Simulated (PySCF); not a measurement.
Input for PySCF:
```python
from pyscf import gto, scf
from pyscf.geomopt import geometric_solver
from pyscf.hessian import thermo

mol = gto.Mole()
mol.atom = '''
    C    -0.00000000   -0.00000000   -0.48312722
    N     0.00000000    0.00000000    0.64165945
    H    -0.00000000   -0.00000000   -1.59285286
'''
mol.basis = 'cc-pvdz'
mol.charge = 1
mol.spin = 1
mol.verbose = 3
mol.build()

def method(m):
    mf = scf.UHF(m)
    return mf

conv, mol_eq = geometric_solver.kernel(method(mol), maxsteps=100, convergence_set='GAU_TIGHT')
print('optimisation converged:', conv)
print(mol_eq.tostring(format='xyz'))
mf = method(mol_eq)
mf.kernel()
hess = mf.Hessian().kernel()
freq = thermo.harmonic_analysis(mf.mol, hess)
thermo.dump_normal_mode(mf.mol, freq)
th = thermo.thermo(mf, freq['freq_au'], 298.15, 101325)
thermo.dump_thermo(mf.mol, th)
```

What does this run give for the <S^2>, zero-point energy?


```
Item                       Value
-----------------  -------------
<S^2>                      0.766
zero-point energy  10.1 kcal/mol
```

These values belong to the state on which the SCF converged, which isn't shown to be the lowest.
